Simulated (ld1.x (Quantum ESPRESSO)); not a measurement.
# Fe: PAW pseudisation with revPBE, scalar-relativistic reference atom.

Fe (Z = 26), PAW, made with ld1.x (Quantum ESPRESSO) 7.5 (revPBE, scalar-relativistic). Core [Ar], reference 3d6 4s1.75 4p0.25. Waves: 4s (bound): rcut 1.70, rcutus 2.10 bohr; 4s channel at 0.05 Ry: rcut 1.70, rcutus 2.10 bohr; 4p (bound): rcut 3.35, rcutus 3.70 bohr; 4p channel at 0.75 Ry: rcut 3.35, rcutus 3.70 bohr; 3d (bound): rcut 1.50, rcutus 1.65 bohr; 3d channel at -0.2 Ry: rcut 1.50, rcutus 1.65 bohr. Local part: all-electron potential smoothed inside 1.95 bohr (lloc = -1). Core correction: Bessel-smoothed model core inside 1.45 bohr. Augmentation charge: BESSEL, radius 1.65 bohr.

**Question.** Estimate the cutoffs (Ry, on a coarse ladder) from which the occupation-weighted sum of valence levels, in a spherical-Bessel basis at the reference potential, stays within 10 and 1 mRy of its value at 400 Ry.

**Answer.** 40 Ry and 70 Ry.

**Question.** What does a ghost test show?

**Answer.** No extra level below or beside the all-electron valence levels (s, p, d, f tested).

**Question.** Is the overlap operator S = 1 + Σ q|β⟩⟨β| positive definite (Bessel basis up to 400 Ry)?

**Answer.** Yes: its lowest eigenvalue is 0.44 (p channel).

**Question.** Which valence shell sets the plane-wave cutoff?

**Answer.** 3d: its level needs 40 Ry to come within 1 mRy, against 8 Ry for 4s.

**Question.** Tests: 3d6 4s2 4p0; 3d6 4s1 4p0; 3d6 4s0 4p0; 3d4 4s0 4p0; 3d6 4s0 4p1; 3d5 4s2 4p1; 3d6 4s1 4p1. Which has the largest error in its energy relative to the reference configuration, and how large is it?

**Answer.** 3d4 4s0 4p0, with -1639 meV (all-electron minus pseudo) on +110.79 eV.

Time and hardware: the run behind this needed 2.3 s on one thread (processor not recorded).
